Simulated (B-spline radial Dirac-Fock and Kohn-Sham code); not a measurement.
**Electron momentum distribution of Db¹⁰⁰⁺: Compton profiles**

System: the Db¹⁰⁰⁺ ion, configuration [He] 2s2 2p1 (predicted ground configuration).

Model: the impulse approximation on Dirac-Fock orbitals of the configuration average with a finite nucleus. Program: a radial atomic solver. pz is in atomic units of momentum; subshell profiles are per electron, for a selection of subshells; open shells are spread over both j values by their weights.

| pz | J total | J 1s1/2 | J 2s1/2 | J 2p1/2 | J 2p3/2 |
| --- | --- | --- | --- | --- | --- |
| 0 | 0.06488 | 0.00589 | 0.0208 | 0.00976 | 0.0124 |
| 1.7 | 0.06465 | 0.00588 | 0.0207 | 0.00976 | 0.0124 |
| 2.4 | 0.06443 | 0.00588 | 0.0206 | 0.00976 | 0.0124 |
| 3.4 | 0.06397 | 0.00587 | 0.0204 | 0.00976 | 0.0124 |
| 4.8 | 0.06309 | 0.00586 | 0.0199 | 0.00976 | 0.0124 |
| 6.9 | 0.06126 | 0.00583 | 0.0190 | 0.00975 | 0.0124 |
| 9.8 | 0.05787 | 0.00578 | 0.0174 | 0.00971 | 0.0123 |
| 14 | 0.05168 | 0.00568 | 0.0146 | 0.00958 | 0.0120 |
| 20 | 0.04174 | 0.00548 | 0.0102 | 0.00913 | 0.0110 |
| 28 | 0.02966 | 0.00513 | 0.00543 | 0.00803 | 0.00882 |
| 40 | 0.01782 | 0.00448 | 0.00171 | 0.00580 | 0.00526 |
| 57 | 0.01053 | 0.00352 | 0.000554 | 0.00308 | 0.00205 |
| 81 | 0.006393 | 0.00234 | 0.000497 | 0.00115 | 0.000506 |

J(0) = 0.06488. The 2s1/2 subshell gives the largest part, 64 %.

Mean momentum ⟨p⟩ by subshell (a.u.): 1s1/2 149, 2s1/2 54.4, 2p1/2 69.2, 2p3/2 50.5.

Values without a named source are computed, but for edge energies of neutral atoms, which are taken from tables.
